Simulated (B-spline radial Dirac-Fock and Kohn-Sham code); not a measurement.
## Atomic neptunium: differential elastic cross section for electrons at 54.4 keV

The computed values come from a radial finite-basis atomic code: relativistic (Dirac) partial waves in the static field of the Dirac-Fock atom with Furness-McCarthy exchange, without polarisation or absorption potentials.

| θ (°) | dσ/dΩ (a₀²/sr) | Sherman function |
| --- | --- | --- |
| 5 | 6.01 | 0.000 |
| 10 | 0.704 | 0.000 |
| 15 | 0.197 | -0.002 |
| 20 | 0.0785 | -0.003 |
| 25 | 0.0368 | 0.002 |
| 30 | 0.0196 | 0.015 |
| 35 | 0.0115 | 0.035 |
| 40 | 0.00731 | 0.059 |
| 45 | 0.00494 | 0.082 |
| 50 | 0.00353 | 0.097 |
| 55 | 0.00263 | 0.099 |
| 60 | 0.00205 | 0.085 |
| 65 | 0.00165 | 0.053 |
| 70 | 0.00137 | 0.005 |
| 75 | 0.00116 | -0.056 |
| 80 | 0.00101 | -0.124 |
| 85 | 0.000899 | -0.194 |
| 90 | 0.000812 | -0.264 |
| 95 | 0.000744 | -0.327 |
| 100 | 0.000692 | -0.381 |
| 105 | 0.000651 | -0.424 |
| 110 | 0.000619 | -0.454 |
| 115 | 0.000594 | -0.472 |
| 120 | 0.000574 | -0.477 |
| 125 | 0.000559 | -0.471 |
| 130 | 0.000547 | -0.455 |
| 135 | 0.000538 | -0.430 |
| 140 | 0.000532 | -0.397 |
| 145 | 0.000526 | -0.358 |
| 150 | 0.000523 | -0.315 |
| 155 | 0.000520 | -0.267 |
| 160 | 0.000518 | -0.217 |
| 165 | 0.000517 | -0.164 |
| 170 | 0.000516 | -0.110 |
| 175 | 0.000516 | -0.055 |

The total elastic cross section is 1.63 a₀², the first transport cross section 0.0171 a₀² and the second, weighted with (3/2) sin²θ, 0.0338 a₀². The mean deflection is ⟨1 − cos θ⟩ = 0.0105, and 0.23 % of the collisions scatter beyond 90°.

Phase shifts modulo π (rad) for κ = −1 to −5: -0.793, 0.856, 0.060, -0.463, -0.838.
